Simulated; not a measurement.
Input (CCSD(T)/def2-SVPD):

Input:
```yaml
crystal:
  periodic: [false, false, false]
  atoms:
    - {symbol: Mg, position_ang: [-0.00000000, -0.00000000, -1.83056583]}
    - {symbol: Mg, position_ang: [0.00000000, 0.00000000, 1.83056583]}
basis:
  gaussian:
    orbitals: def2-SVPD
magnetization: {spin_polarized: false}
correlation: {method: ccsd_t, electrons: outside_noble_gas}
output: {forces: true}
```

Output:

```
Functional definition: HF
integrals: 0.01 GiB planned
310 factors; integrals over basis functions are off by at most 4.5e-4 eV
mean field: 0.06 GiB planned
mean field evaluation 1: about -10859.1170 eV, gradient 8.3e-1 eV
mean field evaluation 2: about -10859.1182 eV, gradient 8.5e-1 eV
mean field evaluation 4: about -10859.1289 eV, gradient 7.2e-2 eV
mean field evaluation 8: about -10859.1290 eV, gradient 2.3e-5 eV
mean field -10859.12900238 eV, -399.0656302556 hartree, gradient 2.0e-6 eV, S^2 0.000000; 0 other end points of the search recorded, 0 dependent functions left out; unrestricted orbitals would lower it
mean field evaluation 16: about -10859.1023 eV, gradient 1.4e0 eV
10 core orbitals not correlated
reference -10859.12900238 eV, -399.0656302556 hartree; 2, 2 occupied and 30, 30 virtual orbitals, 310 factors
densities: 0.06 GiB planned
second order -1.22491699 eV of doubles, -0.00000000 eV of singles
coupled cluster: 0.06 GiB planned
cycle   1  -1.59361225 eV  change   -3.7e-1 eV  update   8.7e-2
cycle   2  -1.81542916 eV  change   -2.2e-1 eV  update   4.1e-2
cycle   3  -1.83623692 eV  change   -2.1e-2 eV  update   1.0e-2
cycle   4  -1.84028743 eV  change   -4.1e-3 eV  update   2.7e-3
cycle   5  -1.84069901 eV  change   -4.1e-4 eV  update   1.0e-3
cycle   6  -1.83993688 eV  change    7.6e-4 eV  update   4.3e-4
cycle   7  -1.84043888 eV  change   -5.0e-4 eV  update   1.6e-4
cycle   8  -1.84031403 eV  change    1.2e-4 eV  update   5.0e-5
cycle   9  -1.84027538 eV  change    3.9e-5 eV  update   1.6e-5
cycle  10  -1.84030006 eV  change   -2.5e-5 eV  update   6.5e-6
cycle  11  -1.84029903 eV  change    1.0e-6 eV  update   2.0e-6
perturbative correction -0.03178764 eV, -0.0011681744 hartree
the calculation of the forces begins
Total energy: -10861.00108905 eV, -399.1344281718 hartree
Atom 0 at    -0.000000    -0.000000    -1.830566 Å, force    -0.000000    -0.000000    -0.100838 eV/Å
Atom 1 at     0.000000     0.000000     1.830566 Å, force     0.000000     0.000000     0.100838 eV/Å
Dipole moment:    -0.000000     0.000000    -0.000000 e Å
```
